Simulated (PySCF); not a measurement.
# Distorted geometries of [Er(ox)]+

[Er(ox)]+ (singlet in the valence; each metal's 4f electrons, 11 of them, lie in its core potential, out of spins and levels). PySCF 2.14.0, RKS TPSS, Er lcecp-1-SVP with ECP57, O def2-SVP, C def2-SVP; non-relativistic Hamiltonian with scalar-relativistic core potentials where named; density fitting; no spin-orbit coupling. Relaxed geometry:

```xyz
7

Er    0.0000    0.0000   -0.7339
O     1.2623    0.0000    0.8017
O    -1.2623    0.0000    0.8017
C     0.7897    0.0000    2.1195
C    -0.7897    0.0000    2.1195
O     1.4698    0.0000    3.0918
O    -1.4698    0.0000    3.0918
```

Task: Order these distorted geometries by energy above the relaxed one, lowest first.
A.
```xyz
7

Er    0.0672    0.2408   -0.7089
O     0.9463    0.1059    0.9489
O    -1.3297   -0.1855    0.6434
C     0.8773   -0.0806    1.9431
C    -0.8734    0.1024    2.2346
O     1.7715   -0.2095    2.9702
O    -1.4591    0.0265    3.2609
```
B.
```xyz
7

Er    0.1160    0.0468   -0.5623
O     1.1854    0.0193    0.7530
O    -1.2653   -0.1257    0.7946
C     0.8863   -0.0318    1.9325
C    -0.8475    0.0511    2.3022
O     1.2506    0.1603    3.0488
O    -1.3254   -0.1200    3.0235
```
C.
```xyz
7

Er   -0.0399   -0.1640   -0.7291
O     1.1568   -0.0879    0.8111
O    -1.3021    0.0190    0.7699
C     0.8728    0.1515    2.0716
C    -0.7249    0.0168    2.1251
O     1.5619    0.1488    3.0430
O    -1.5246   -0.0841    3.2005
```

Result: C (1.23 eV), A (6.69 eV), B (12.49 eV).

Task: Which forces (eV/Å) act in the one that lies 12.49 eV up?

Result: 
```
Er   -9.31   0.12 -12.27
O    10.78  -0.20   4.90
O    -0.94   0.50  -1.40
C    -5.16   1.35   9.63
C    46.05  13.58 -70.09
O     4.01  -0.26   0.45
O   -45.45 -15.09  68.78
```
Forces carry noise of the integration grid, about 0.01 to 0.03 eV/Å.

No frequency check is given that shows the relaxed geometry to be a minimum. An lcecp potential fixes the number of 4f electrons, so in runs with it no electron can move into or out of that shell.

Cost: 4 timed runs behind this (inputs of 7 atoms) needed 8.6 to 56 s of wall time each, on 2 threads of Intel Xeon 6975P-C (Granite Rapids). The hosts were shared, so the times are rough.
